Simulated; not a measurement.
Reactions of C2H10AlBSi (`[CH3][Al]([CH3])[BH][SiH3]`).

Isolated molecules relaxed with PBE0-D4/def2-TZVP; ΔE leaves out vibrations. CCSD(T)/CBS adds triple-zeta CCSD(T) − MP2 to the extrapolated MP2 energy (def2 sets, frozen cores). This one scheme is used for every species, atoms too. DFT in def2-TZVPP. No spin–orbit coupling; open shells (•) take unrestricted orbitals. Spin–orbit coupling would lower the free atoms: a little for Al, B, C, Si. For Br, Ga outer-core shells are correlated without core-valence functions, so the limit isn't a true one: a few kJ/mol of doubt a bond, and 10 to 20 or more in all where bonds break to atoms. Scalar relativity is left out up to krypton. Each species was taken in one conformer, which may not be the lowest.

| reaction | CCSD(T)/CBS(def2) (kcal/mol) |
| --- | --- |
| `[CH3][Al]([CH3])[BH][SiH3]` + `O[SiH](Br)O[SiH3]` → `[SiH3]O[SiH](Br)O[SiH3]` + `[BH2][Al]([CH3])[CH3]` | -26.0 |
| `[CH3][Al]([CH3])[BH][SiH3]` + dimethylamine → `CN(C)B[SiH3]` + `[CH3][AlH][CH3]` | -43.6 |
| `[CH3][Al]([CH3])[BH][SiH3]` → `C[BH][AlH][SiH2]C` | -1.7 |
| `[CH3][Al]([CH3])[BH][SiH3]` + `BN[SiH3]` → `[SiH3]BN[SiH3]` + `[BH2][Al]([CH3])[CH3]` | 4.2 |
| `[CH3][Al]([CH3])[BH][SiH3]` + `[OH][Al]([F])[F]` → `[F][Al]([F])[O][SiH3]` + `[BH2][Al]([CH3])[CH3]` | -26.4 |
| `[CH3][Al]([CH3])[BH][SiH3]` + `[NH2][GaH][SiH3]` → `[SiH3][NH][GaH][SiH3]` + `[BH2][Al]([CH3])[CH3]` | -13.9 |
| `[CH3][Al]([CH3])[BH][SiH3]` + CH₃NH₂ → `CNB[SiH3]` + `[CH3][AlH][CH3]` | ? |
| `[CH3][Al]([CH3])[BH][SiH3]` → Al• + B• + 2 C• + 10 H• + Si• | ? |

(1) Fill in the missing values. (Estimate.)

Largest T1 diagnostic: 0.018, for Al•.

Results:

(1) Computed: `[CH3][Al]([CH3])[BH][SiH3]` + CH₃NH₂ → `CNB[SiH3]` + `[CH3][AlH][CH3]`: -42.8 kcal/mol; `[CH3][Al]([CH3])[BH][SiH3]` → Al• + B• + 2 C• + 10 H• + Si•: +1194.3 kcal/mol.

Wall-clock times of runs on species here (5 to 15 atoms): PBE0-D4/def2-TZVPP single point (16 runs), 1 to 5.5 s each on 2 to 4 threads, plus one NVIDIA H100 GPU for one of the runs; PBE0-D4/def2-TZVP vibrational analysis (10 runs), 25 s to 3.5 min each on 2 to 4 threads. They ran on various AMD EPYC, Arm Neoverse and Intel Xeon processors (where recorded). Some hosts and some GPUs were shared, and the program was a development build.
